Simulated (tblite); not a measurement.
Compound: C4H6N2O.
Numbering: `[CH3:1][c:2]1[n:3][n:4][c:5]([CH3:6])[o:7]1` (hydrogens: H8, H9, H10 on C1; H11, H12, H13 on C6)

Structure optimised with GFN2-xTB, isolated species.

(1) What internal coordinates does the optimisation give?

## Answers

(1) 
```
                  bond  length (Å)
          C1–C2, C5–C6       1.476
          C2–N3, N4–C5       1.290
                 N3–N4       1.353
          C2–O7, C5–O7       1.357
C1–H8 and 5 like bonds       1.087
```

Bonds in one row agree within 0.01 Å and their mean is given. A selection of angles:
```
    angle  degrees
 C2–C1–H8    110.1
 H8–C1–H9    109.8
H8–C1–H10    108.3
 C1–C2–N3    127.8
 C1–C2–O7    120.7
 N3–C2–O7    111.5
 C2–N3–N4    107.2
 C2–O7–C5    102.5
```

The 7 heavy atoms lie in one plane (0.001 Å rms). The 5-membered ring C2–N3–N4–C5–O7 has internal angles of 102.5° to 111.5° (sum 540°, against 540° for a flat polygon); it is planar, 0.00 Å rms from its mean plane, widest ring torsion 0°.

Point group: C2v (tolerance 0.08 Å). Its GFN2-xTB frequencies are all real (lowest 64 cm⁻¹).

All values are computed, not measured.
